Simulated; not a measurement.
The protactinium ion Pa+ inside a hard spherical wall (all orbitals vanish at R), configuration held at [Rn] 5f2 7s2 and not refilled when levels cross. All-electron calculation, scalar-relativistic Kohn-Sham, PBEsol, spin-polarised, spherical densities, finite nucleus; open shells are filled with parallel spins first (spin-orbit coupling, left out, can overturn this in heavy ions); Fermi nuclear charge, rms radius 5.6995 fm. Program: a radial shooting solver on a logarithmic mesh with Libxc functionals. Eigenvalues in eV for spin up, with the zero of energy where the potential of the charges vanishes at infinity; a dash marks a level that is unbound or too diffuse for the functional's potential to be trusted. A positive occupied level is held by the wall or, in an anion where self-interaction has pushed it up, behind a barrier. The pressure on the wall is -dE/dV.

| R (bohr) | E (hartree) | kinetic (hartree) | e(6s) | e(6p) | e(5f) | e(7s) | e(6d, empty) | e(7p, empty) | pressure (GPa) |
|---|---|---|---|---|---|---|---|---|---|
| free | -27183.7295 | 31783.892 | -53.457 | -30.011 | -10.012 | -9.878 | -8.874 | -5.737 | 0 |
| 12 | -27183.7295 | 31783.892 | -53.454 | -30.009 | -10.010 | -9.877 | -8.872 | -5.725 | 0.000592 |
| 10 | -27183.7291 | 31783.898 | -53.431 | -29.986 | -9.987 | -9.857 | -8.853 | -5.644 | 0.0142 |
| 6 | -27183.6538 | 31784.408 | -52.129 | -28.760 | -8.705 | -8.179 | -7.611 | -2.123 | 5.93 |
| 4 | -27182.7787 | 31788.643 | -46.726 | -23.697 | -2.943 | 4.644 | -0.431 | 17.967 | 196 |
| 3 | -27179.2504 | 31803.577 | -35.237 | -10.892 | 10.314 | 42.311 | 19.168 | 67.236 | 1990 |
| 2.5 | -27172.6654 | 31828.413 | -19.693 | 8.796 | 27.032 | 97.639 | 48.303 | 133.72 | 7950 |
| 2 | -27152.5821 | 31898.703 | 21.765 | 62.593 | 63.707 | 231.42 | 121.84 | 286.85 | 41000 |

Run times: 8 timed runs behind this took 0.32 to 0.39 s of wall time each (median 0.35 s), on one thread (processor not recorded).
